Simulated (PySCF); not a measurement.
19F chemical shifts

- shielding tensors at PBE0/pcSseg-1 (GIAO)
- structure optimised with GFN2-xTB
- program: PySCF 2.14.0 with density-fitted response routines
- averaged over atoms made equivalent by symmetry, fast rotation or ring inversion, one computed conformer, non-relativistic Hamiltonian, no solvent

Shieldings were converted by a linear fit to measured shifts: 19F (scatter 6.0 ppm rms, 7.0 ppm with the 5 outliers that the fit left out vs CFCl3, solution or neat liquid, with a term for F on sp3 carbon). Occasional misses reach two or three times the rms, and more in compound classes unlike the fitted ones.

**Question.** Give the 19F shifts of `FCC1=C(C2CCCC2)C1`.

**Answer.** 
| compound | environment | δ (ppm) |
| --- | --- | --- |
| FCC1=C(C2CCCC2)C1 | fluorine on an sp3 carbon | -220.2 |

**Question.** Order these by 19F shift, lowest first.
A. C#CC/C(C)=C(\C)CCF
B. C#C/C(F)=C/[C@H](C)C(C)C
C. F[C@@H]1[SiH2]C=C[SiH2][C@@H]1C(Cl)Cl
D. C=CCC1=C(F)[C@@H]1CCC
E. C=CC1=C[C@@H](F)[C@H](CC)C1

**Answer.** C (-225.0 ppm, fluorine on an sp3 carbon), A (-210.0 ppm, fluorine on an sp3 carbon), E (-165.7 ppm, fluorine on an sp3 carbon), D (-144.0 ppm, vinylic fluorine), B (-111.6 ppm, vinylic fluorine).

Run times: 6 timed runs behind this (PBE0/pcSseg-1 NMR shielding; inputs of 19 to 23 atoms) needed 56 s to 2 min of wall time each (median 1.7 min), on one thread of Arm Neoverse N1 or Arm Neoverse V1. The hosts were shared with other jobs, which can slow a run.
